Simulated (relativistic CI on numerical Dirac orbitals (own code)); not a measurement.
Calculated at this level of theory: Dirac-Coulomb-Breit CI, KLI orbitals optimised for each configuration, a model potential for QED, unscaled Slater integrals (own radial code, finite nucleus).

Configurations in the expansion (outside the closed core [Xe] 4f14 5d10): 5f¹⁴6s²6p⁶6d², 5f¹⁴6s²6p⁶6d7s, 5f¹⁴6s²6p⁶7s², 5f¹⁴6s²6p⁶6d6f, 5f¹⁴6s²6p⁵6d³, 5f¹⁴6s²6p⁶6d7p, 5f¹⁴6s²6p⁶7s7p, 5f¹⁴6s²6p⁶6f², 5f¹⁴6s²6p⁶6f7s, 5f¹⁴6s²6p⁶6d6g, 5f¹⁴6s²6p⁶5g², 5f¹⁴6s²6p⁶5g7s, 5f¹⁴6s²6p⁶7p², 5f¹⁴6s²6p⁶6d5g, 5f¹⁴6s²6p⁶6d7d, 5f¹⁴6s²6p⁶6f7p, 5f¹⁴6s²6p⁵6d²6f, 5f¹⁴6s²6p⁶6d8s, 5f¹⁴6s²6p⁶5g7p, 5f¹⁴6s6p⁶6d³, 5f¹⁴6s²6p⁶6g7s, 5f¹⁴6s²6p⁶6g², 5f¹³6s²6p⁶6d³, 5f¹⁴6s²6p⁵6d²7s, 5f¹⁴6s²6p⁶6d8p, 5f¹⁴6s²6p⁶5g6f, 5f¹³6s²6p⁶6d²5g, 5f¹⁴6s²6p⁶6d7f, 5f¹⁴6s²6p⁵6d²6g, 5f¹⁴6s²6p⁶6g7p. Double excitations out of closed p, d and f shells are left out; levels of such configurations are missing from the list, as are those of other unlisted configurations, and high levels can miss mixing partners. These lack a partner that the ground configuration has and come out too high: 5f¹⁴6s²6p⁵6d²6f, 5f¹⁴6s²6p⁵6d²7s, 5f¹³6s²6p⁶6d²5g, 5f¹⁴6s²6p⁵6d²6g.

At this charge energies of transitions that change n are usually good to better than 1 %, and those within a shell (Δn = 0) to a few per cent. Terms inside the open d or f shell come out 10 to 20 % too wide with unscaled integrals. Levels and lines within the n = 5 or 6 shells can be off by up to 10 % or somewhat more, and those that change n by about 2 %, since core polarisation is missing.

Outline of the computed level scheme of Fl XIII. Lowest level of each configuration: 5f¹⁴6s²6p⁶6d² ³F2 at 0.0000 eV; 5f¹⁴6s²6p⁶6d7s ³D1 at 27.8607 eV; 5f¹⁴6s²6p⁶6d7p ³F°2 at 43.6987 eV; 5f¹⁴6s²6p⁵6d³ ³D°2 at 55.4703 eV; 5f¹⁴6s²6p⁶7s² ¹S0 at 56.4307 eV; 5f¹⁴6s²6p⁶6d6f ³F°2 at 64.1865 eV.

Some strong electric-dipole decays among the lowest 45 levels: 5f¹⁴6s²6p⁶6d7p ³P°0 → 5f¹⁴6s²6p⁶6d² ³P1 (4.9e+10 s⁻¹); 5f¹⁴6s²6p⁶6d7p ³D°2 → 5f¹⁴6s²6p⁶6d² ³F3 (3.3e+10 s⁻¹); 5f¹⁴6s²6p⁶6d7p ³P°1 → 5f¹⁴6s²6p⁶6d² ³P2 (3.0e+10 s⁻¹); 5f¹⁴6s²6p⁶6d7p ³D°1 → 5f¹⁴6s²6p⁶6d² ³F2 (3.0e+10 s⁻¹); 5f¹⁴6s²6p⁶6d7p ³F°3 → 5f¹⁴6s²6p⁶6d² ¹G4 (2.9e+10 s⁻¹); 5f¹⁴6s²6p⁶6d7p ³P°1 → 5f¹⁴6s²6p⁶6d7s ³D1 (2.1e+10 s⁻¹); 5f¹⁴6s²6p⁶6d7p ³F°2 → 5f¹⁴6s²6p⁶6d² ³F2 (1.9e+10 s⁻¹); 5f¹⁴6s²6p⁶6d7p ³F°3 → 5f¹⁴6s²6p⁶6d7s ³D2 (1.9e+10 s⁻¹).

LS names give the leading component of a level, which can be under half, so a name can repeat, a term be missing and a line seem to break the LS rules.

Run time: the calculation behind this took 5.9 s (wall time) on one thread of Arm Neoverse V2. The host was shared with other jobs, which can slow a run.
